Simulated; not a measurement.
SiMe2(NHMe)2 (C₄H₁₄N₂Si). The state is a singlet with charge 0. Geometry PBE-D4/def2-SVP, basis def2-TZVP.

```xyz
21

C     0.781    1.296    1.686
C     1.966    0.432   -1.039
C    -2.262    0.851   -0.382
C    -0.242   -2.426   -0.207
N    -0.892    0.811   -0.856
N     0.088   -1.317    0.667
Si    0.470    0.295    0.111
H     1.023    2.349    1.434
H     1.632    0.891    2.274
H    -0.113    1.302    2.342
H     2.888    0.109   -0.513
H     2.130    1.474   -1.387
H     1.845   -0.211   -1.935
H    -0.708    1.400   -1.670
H    -2.989    0.565   -1.176
H    -2.380    0.114    0.439
H    -2.584    1.845    0.017
H     0.405   -1.592    1.598
H    -1.023   -3.088    0.231
H    -0.660   -2.025   -1.155
H     0.626   -3.076   -0.479
```

```tsv
run	HOMO (eV)	LUMO (eV)
A	-6.33	0.81
B	-8.68	2.16
C	-4.99	0.03
D	-9.08	2.85
E	-5.24	0.73
F	-5.11	-0.13
```

LC-ωPBE has ω = 0.4 bohr⁻¹.

The runs used LC-ωPBE, LDA (SPW92), PBE, PBE0, r2SCAN, ωB97M-V. Estimate which is which.

A PBE0 (25 % exact exchange); B ωB97M-V (range-separated); C PBE (0 % exact exchange); D LC-ωPBE (range-separated); E r2SCAN (0 % exact exchange); F LDA (SPW92) (0 % exact exchange). Exact exchange lowers occupied and raises empty levels; among semilocal functionals meta-GGAs tend to open the gap a little, and such runs are hard to tell apart. The gap grows from 4.98 eV (LDA (SPW92)) to 11.93 eV (LC-ωPBE).

Time and hardware: 6 timed runs behind this (inputs of 21 atoms) took 3.1 to 21 s of wall time each (median 7.3 s), on 4 threads of Arm Neoverse V1. Among them: PBE-D4/def2-TZVP single point, 5.5 s; LC-wPBE/def2-TZVP single point, 6 s; wB97M-V/def2-TZVP single point, 21 s. This isn't a like-for-like benchmark. The hosts were shared, so the times are rough. The program was a development build.
